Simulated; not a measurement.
Intended: F6In2, singlet, at a GFN2-xTB geometry (such geometries of metal compounds can be far from the true shape) (all electrons, no relativity), HF/STO-3G run with an electronic-structure code.

The program was given this input:
Input:
```yaml
crystal:
  periodic: [false, false, false]
  atoms:
    - {symbol: In, position_ang: [1.74099169, -0.01457952, -0.01075357]}
    - {symbol: In, position_ang: [-1.74099169, 0.01457952, 0.01075357]}
    - {symbol: F, position_ang: [0.01100929, 1.31810804, -0.00467725]}
    - {symbol: F, position_ang: [2.57153792, 0.70450355, 1.59715992]}
    - {symbol: F, position_ang: [2.53945477, -0.74730434, -1.62872896]}
    - {symbol: F, position_ang: [-0.01100929, -1.31810804, 0.00467725]}
    - {symbol: F, position_ang: [-2.55148641, -0.69320596, 1.63384055]}
    - {symbol: F, position_ang: [-2.55950628, 0.73600675, -1.60227151]}
basis:
  gaussian:
    orbitals: STO-3G
hamiltonian:
  xc: hf
magnetization: {spin_polarized: true, initial_magnetization: 1}
```

Output, abridged:

```
Error: a molecule whose nuclei and cores have a total charge of 152 cannot have a net charge of 0 together with 1 unpaired electrons
```

Problem. What went wrong, and how is it mended?

Solution. initial_magnetization was given the multiplicity, not the unpaired electrons. The program stops before any SCF cycle: `Error: a molecule whose nuclei and cores have a total charge of 152 cannot have a net charge of 0 together with 1 unpaired electrons`. Mend: 0.
```diff
   xc: hf
-magnetization: {spin_polarized: true, initial_magnetization: 1}
```
The mended run converges to -11954.11192 Eh.
